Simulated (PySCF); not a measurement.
These are TPSSh-D3(BJ)/def2-TZVP // r2SCAN-D4/def2-SVP in PySCF values and carry that method's errors. Gas-phase values, no solvent. One relaxed conformer stands for a flexible species; it need not be the lowest. 

Reference species: [Hf(OCH3)3(F)] (neutral, multiplicity 1).

| Property | Result |
|---|---|
| charge on the central atom (Mulliken) | 1.55 e |
| coordination number | 4 |
| LUMO | -0.20 eV |

Changed species: [Hf(OCH3)3(OH)] (Y = OH; the reference has Y = F).

**Question.** Give the shifts of the charge on the central atom (Mulliken), coordination number and LUMO.

**Answer.** the charge on the central atom (Mulliken) falls by 0.02 e, to 1.53 e; the coordination number hardly moves; the LUMO rises by 0.16 eV, to -0.04 eV.
